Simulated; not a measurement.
The numbers below are computed, except where a source is named.
The nuclear charge of the mendelevium ion Md+ is varied continuously with 100 electrons held in [Rn] 5f13 7s1. Level of theory: scalar-relativistic Kohn-Sham, PBE, spin-polarised, spherical densities, finite nucleus; open shells are filled with parallel spins first (spin-orbit coupling, left out, can overturn this in heavy ions); Fermi nuclear charge, rms radius 5.89 fm (estimated from 0.836 A^(1/3) + 0.57 fm) (a radial shooting solver on a logarithmic mesh with Libxc functionals). By the Hellmann-Feynman theorem dE/dZ = E(electron-nucleus)/Z, the electronic potential at the nucleus (averaged over a nucleus of fixed radius). The scalar-relativistic energy here is not variational (the density holds large components alone), so the two differ by a part that grows with Z.

| Z | E (hartree) | E(electron-nucleus)/Z (hartree) | HOMO | e(HOMO) (eV) | <r> HOMO (bohr) |
|---|---|---|---|---|---|
| 100 | -34692.6506 | -893.120 | 5f | -0.135 | 1.207 |
| 100.5 | -35148.2938 | -901.277 | 5f | -5.493 | 1.133 |
| 101 | -35608.1747 | -909.470 | 7s | -10.006 | 3.438 |
| 101.5 | -36072.3185 | -917.712 | 7s | -14.038 | 3.205 |
| 102 | -36540.7552 | -926.012 | 7s | -18.417 | 3.018 |

The central difference of E at Z = 101 is -924.025 hartree, to compare with the third column; the second derivative is -17.1 hartree.

Timing: 5 timed runs behind this took 0.47 to 2.6 s of wall time each (median 0.47 s), on one thread (processor not recorded).
